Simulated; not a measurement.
Cf13+, configuration [Xe] 4f14 5d10 5f3 6s1 6p2 6d1 (not the ground configuration). All-electron calculation, scalar-relativistic Kohn-Sham, PBE, spin-polarised, spherical densities, finite nucleus; open shells are filled with parallel spins first (spin-orbit coupling, left out, can overturn this in heavy ions); Fermi nuclear charge, rms radius 5.84 fm (estimated from 0.836 A^(1/3) + 0.57 fm). Program: a radial shooting solver on a logarithmic mesh with Libxc functionals.

X-ray form factor f0, the Fourier transform of the density (f0(0) = 85):

sin(theta)/lambda (1/angstrom),f0 (electrons)
0.05,84.555
0.1,83.261
0.15,81.224
0.2,78.604
0.25,75.578
0.3,72.321
0.4,65.678
0.5,59.443
0.6,53.907
0.8,44.934
1,38.223
1.25,31.926
1.5,26.942
2,19.534

Time and hardware: the calculation behind this needed 0.46 s (wall time) on one thread (processor not recorded).
